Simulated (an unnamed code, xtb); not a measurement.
**Relative energy of two isomers of C4H6Zn**

Structure X is `C=C/C=[CH]/[ZnH]`, a singlet and structure Y is `C=C/C=[CH]\[ZnH]`, a singlet. Both are isolated molecules in the gas phase, relaxed with B3LYP-D3(BJ)/def2-SVP; the shapes shown needn't be the lowest conformers.

X (Å):

```xyz
11

C    -2.3520   -1.3876    0.9196
C    -1.0828   -1.0176    0.6813
C    -0.6920    0.2492    0.0712
C     0.5828    0.6298   -0.1720
Zn    1.0862    2.3146   -0.9830
H    -3.1916   -0.7349    0.6593
H    -2.5940   -2.3487    1.3798
H    -0.2631   -1.6942    0.9537
H    -1.5319    0.9086   -0.1923
H     1.3562   -0.0959    0.1261
H     1.4784    3.6608   -1.6304
```

Y (Å):

```xyz
11

C    -2.6813   -0.5580   -0.2571
C    -1.4999    0.0012    0.0509
C    -0.2195   -0.6972    0.0596
C     0.9673   -0.1287    0.3706
Zn    1.2023    1.7352    0.8685
H    -2.7527   -1.6154   -0.5309
H    -3.6095    0.0181   -0.2460
H    -1.4728    1.0669    0.3204
H    -0.2719   -1.7619   -0.2133
H     1.8414   -0.7939    0.3295
H     1.4113    3.2139    1.2665
```

Problem. Estimate which is lower in electronic energy at CCSD(T)/def2-SVP + ΔMP2/def2-TZVPP, and by roughly how much.

Solution. Too close to call at this level: CCSD(T)/def2-SVP + ΔMP2/def2-TZVPP gives E(Y) − E(X) = +0.02 kcal/mol.

The same difference at several levels:

```csv
level,geometry,E(Y) − E(X) (kcal/mol),departure from the last row (kcal/mol),"job, with rough time for the two"
GFN2-xTB,GFN2-xTB,−2.62,−2.64,optimisation
HF/STO-3G,GFN2-xTB,+25.00,+24.98,"single point, 36 s"
r2SCAN-D4/def2-SVP,GFN2-xTB,−1.99,−2.02,"single point, 15 s"
B3LYP-D3(BJ)/def2-SVP,B3LYP-D3(BJ)/def2-SVP,−0.53,−0.55,"optimisation, 3 min"
HF/def2-SVP,B3LYP-D3(BJ)/def2-SVP,+0.27,+0.24,part of the CCSD(T) run
MP2/def2-SVP,B3LYP-D3(BJ)/def2-SVP,−0.41,−0.44,part of the CCSD(T) run
CCSD(T)/def2-SVP,B3LYP-D3(BJ)/def2-SVP,−0.39,−0.41,single point
CCSD(T)/def2-SVP + ΔMP2/def2-TZVPP,B3LYP-D3(BJ)/def2-SVP,+0.02,,"single point, 3.5 min"
```

As drawn, both hold the same kinds of bond in the same numbers.

The largest departure from CCSD(T)/def2-SVP + ΔMP2/def2-TZVPP is that of HF/STO-3G, 24.98 kcal/mol. The last row adds to CCSD(T) the change of the MP2 difference between the two basis sets, here +0.41 kcal/mol.

With harmonic frequencies from B3LYP-D3(BJ)/def2-SVP (ideal gas, rigid rotor, one conformer each, 298.15 K, 1 atm): the zero-point term adds +0.03 kcal/mol; ΔH is −0.03 and ΔG +0.01 kcal/mol.

The correlated steps freeze 9 core orbitals; the last core shell of Zn is correlated, in a basis made for valence electrons. Codes used: unnamed code, xtb 6.7.1; the last row on 2 threads of AMD EPYC (Zen 3) on a shared host.
